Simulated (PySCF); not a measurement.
Species: C₂H₃BN₂.
Geometry (PBE0-D3(BJ)/def2-SVP, Å), atoms numbered from 1 in this order:
```xyz
8
C2H3BN2 angstrom
C      1.9178    0.1938   -0.4107
N      0.8568   -0.1061   -0.1005
B     -0.5687   -0.5229    0.3214
C     -1.5293    0.6656   -0.0516
N     -2.2368    1.5424   -0.3269
H      2.9192    0.4766   -0.7035
H     -0.5012   -0.7255    1.5213
H     -0.8022   -1.5420   -0.3048
```

Jobs on this species (8 atoms, 34 electrons) with PySCF (density fitting). Hardware of each: one thread, Arm Neoverse V1 (aarch64) (shared host). Other jobs ran on the host; a repeat could differ by tens of per cent or more. Peak memory is the resident size of the whole Python process, interpreter and libraries included.

Question: Rank these jobs by wall time, shortest first.
A. PBE0/STO-3G; shieldings, charges and field gradients; 28 basis functions
B. HF/def2-SVPD; 10 singlets by TDHF, 4 Tamm–Dancoff triplets, polarisability, ΔSCF ions; 124 basis functions
C. PBE/pcJ-1; spin–spin couplings from 8 perturbed nuclei; 165 basis functions
D. B3LYP/pcJ-2; spin–spin couplings from 8 perturbed nuclei; 327 basis functions

Answer: A (1.8 s), B (6.8 s), C (16 s), D (58 s).

All jobs:

```tsv
level and settings	work	basis functions	SCF cycles	wall time	peak memory
PBE0/STO-3G	shieldings, charges and field gradients	28	14	1.8 s	0.52 GiB
HF/def2-SVPD	10 singlets by TDHF, 4 Tamm–Dancoff triplets, polarisability, ΔSCF ions	124	12	6.8 s	0.50 GiB
HF/pcJ-1	spin–spin couplings from 8 perturbed nuclei	165	12	11 s	0.76 GiB
PBE/pcJ-1	spin–spin couplings from 8 perturbed nuclei	165	16	16 s	0.45 GiB
PBE0/pcJ-1	spin–spin couplings from 8 perturbed nuclei	165	14	19 s	0.73 GiB
wB97X-D/pcSseg-2	shieldings	222	14	20 s	0.98 GiB
B97-D/pcSseg-2	shieldings	222	16	23 s	0.87 GiB
B3LYP/aug-cc-pVTZ-J	spin–spin couplings from 8 perturbed nuclei	290	15	45 s	0.92 GiB
B3LYP/pcJ-2	spin–spin couplings from 8 perturbed nuclei	327	16	58 s	1.2 GiB
```

Q: What do all jobs in the table cost together?

A: About 3.3 min; the longest takes about 29 % of that, and about 32 times as long as the shortest.
